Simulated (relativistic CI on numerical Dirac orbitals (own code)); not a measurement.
# Inner-shell lines of W58+

Calculated at this level of theory: Dirac-Coulomb-Breit CI, KLI orbitals optimised for each configuration, a model potential for QED, unscaled Slater integrals (own radial code, finite nucleus).

CI space (outside the closed core 2s2 2p6): 1s2 3s2 3p4, 1s 3s2 3p5, 1s 3s2 3p4 4p, 1s 3s 3p5 4p, 1s 3s 3p6, 1s2 3s 3p5. Levels of other configurations are missing.

The table holds the strongest lines. The upper levels have an inner-shell vacancy. Auger decay, open to those above the ionisation limit, is not computed, and radiative decays to configurations outside the model are missing too. Absolute energies can be off by a few tenths of a per cent, so close lines can change order. LS names give the leading component, which can be well under half, for lower levels too. Brackets number the levels in order of energy.

```tsv
λ (Å)	Upper	Lower	A (s⁻¹)	gA (s⁻¹)
0.183259	1s 3s2 3p5 3P°_2 [10]	1s2 3s2 3p4 1D_2 [4]	1.74e+15	8.72e+15
0.183232	1s 3s2 3p5 3P°_2 [10]	1s2 3s2 3p4 3P_1 [3]	1.85e+15	9.26e+15
0.183228	1s 3s2 3p5 1P°_1 [11]	1s2 3s2 3p4 1D_2 [4]	3.18e+15	9.55e+15
0.182319	1s 3s2 3p5 1P°_1 [11]	1s2 3s2 3p4 1S_0 [2]	2.46e+15	7.37e+15
0.182293	1s 3s2 3p5 3P°_2 [10]	1s2 3s2 3p4 3P_2 [1]	3.79e+15	1.90e+16
0.182262	1s 3s2 3p5 1P°_1 [11]	1s2 3s2 3p4 3P_2 [1]	5.97e+15	1.79e+16
0.18226	1s 3s 3p6 1S_0 [15]	1s2 3s 3p5 1P°_1 [6]	6.27e+15	6.27e+15
0.182258	1s 3s2 3p5 3P°_1 [12]	1s2 3s2 3p4 1D_2 [4]	6.25e+15	1.87e+16
0.182254	1s 3s 3p6 3S_1 [14]	1s2 3s 3p5 3P°_2 [5]	6.11e+15	1.83e+16
0.182209	1s 3s2 3p5 3P°_0 [13]	1s2 3s2 3p4 3P_1 [3]	7.38e+15	7.38e+15
0.175528	1s 3s 3p5 4p 3D_3 [51]	1s2 3s 3p5 3P°_2 [5]	8.70e+14	6.09e+15
0.175509	1s 3s2 3p4 4p 3D°_3 [17]	1s2 3s2 3p4 3P_2 [1]	8.50e+14	5.95e+15
0.175467	1s 3s2 3p4 4p 3D°_3 [34]	1s2 3s2 3p4 1D_2 [4]	8.69e+14	6.08e+15
0.175168	1s 3s 3p5 4p 3P_2 [63]	1s2 3s 3p5 3P°_2 [5]	1.11e+15	5.53e+15
0.175165	1s 3s 3p5 4p 5P_3 [64]	1s2 3s 3p5 3P°_2 [5]	7.60e+14	5.32e+15
0.175143	1s 3s 3p5 4p 3P_1 [65]	1s2 3s 3p5 3P°_2 [5]	1.77e+15	5.31e+15
0.175125	1s 3s2 3p4 4p 3P°_2 [25]	1s2 3s2 3p4 3P_2 [1]	1.78e+15	8.91e+15
0.175116	1s 3s 3p5 4p 3D_3 [66]	1s2 3s 3p5 3P°_2 [5]	8.85e+14	6.19e+15
0.175116	1s 3s2 3p4 4p 3D°_3 [27]	1s2 3s2 3p4 3P_2 [1]	1.38e+15	9.65e+15
0.175068	1s 3s2 3p4 4p 3F°_3 [52]	1s2 3s2 3p4 1D_2 [4]	1.26e+15	8.81e+15
```

Timing: the run behind this took 0.24 s (wall time) on one thread (processor not recorded).
